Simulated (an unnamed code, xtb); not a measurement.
C6H6B2: 7 structures ranked

7 gas-phase structures of C6H6B2, from a drawn sample of its isomers (lower ones may exist). Each was relaxed with GFN2-xTB:

A. `BC1=CC=CB1C#C`, a singlet
B. `BB1C=CC(C#C)=C1`, a singlet
C. `BC1=C(C#C)BC=C1`, a singlet
D. `BC1=CB(C#C)C=C1`, a singlet
E. `BC1=CBC=C1C#C`, a singlet
F. `BC1=CBC(C#C)=C1`, a singlet
G. `BB1C=CC=C1C#C`, a singlet

Problem. Estimate their order in r2SCAN-D4/def2-SVP energy at these geometries, lowest first.

Solution. Calculated order at r2SCAN-D4/def2-SVP: A (0.0), D (15.8), C (62.0), E (67.3), F (76.3), G (94.8), B (98.7) kJ/mol. Less than 1 kcal/mol parts G and B, so the order within that pair means little.

Energies above the lowest of each column, in kJ/mol; the last columns are at PBE0-D3(BJ)/def2-SVP geometries and were run for some of them only (a dash: not run or not comparable):

| structure | GFN2-xTB | HF/STO-3G | r2SCAN-D4/def2-SVP | PBE0-D3(BJ)/def2-SVP | CCSD(T)/def2-SVP + ΔMP2/def2-TZVPP |
| --- | --- | --- | --- | --- | --- |
| A | 19.8 | 0.0 | 0.0 | 0.0 | 0.0 |
| D | 24.1 | 5.2 | 15.8 | 14.5 | 11.1 |
| C | 0.0 | 60.3 | 62.0 | 61.3 | 67.9 |
| E | 4.6 | 60.7 | 67.3 | – | – |
| F | 10.2 | 58.5 | 76.3 | – | – |
| G | 49.2 | 102.2 | 94.8 | – | – |
| B | 51.9 | 102.1 | 98.7 | – | – |

CCSD(T)/def2-SVP + ΔMP2/def2-TZVPP puts A lowest of those it was run on; GFN2-xTB picks C. Some further structures that were screened fall inside this span and aren't listed. Flexible structures stand in one conformer each, not always the lowest. Frequencies (GFN2-xTB) were run for A, C, D alone. ΔMP2 is the change of the MP2 energy from the smaller to the larger basis.

Over these structures GFN2-xTB departs from r2SCAN-D4/def2-SVP by 28.9 kJ/mol on average once a common shift is removed. The r2SCAN-D4/def2-SVP energy: about 1.7 s on a shared host (unnamed code).

Hardware for the timed runs behind this: 2 threads of Intel Xeon 6975P-C (Granite Rapids). The machines were shared with other jobs. The unnamed code was a development build.
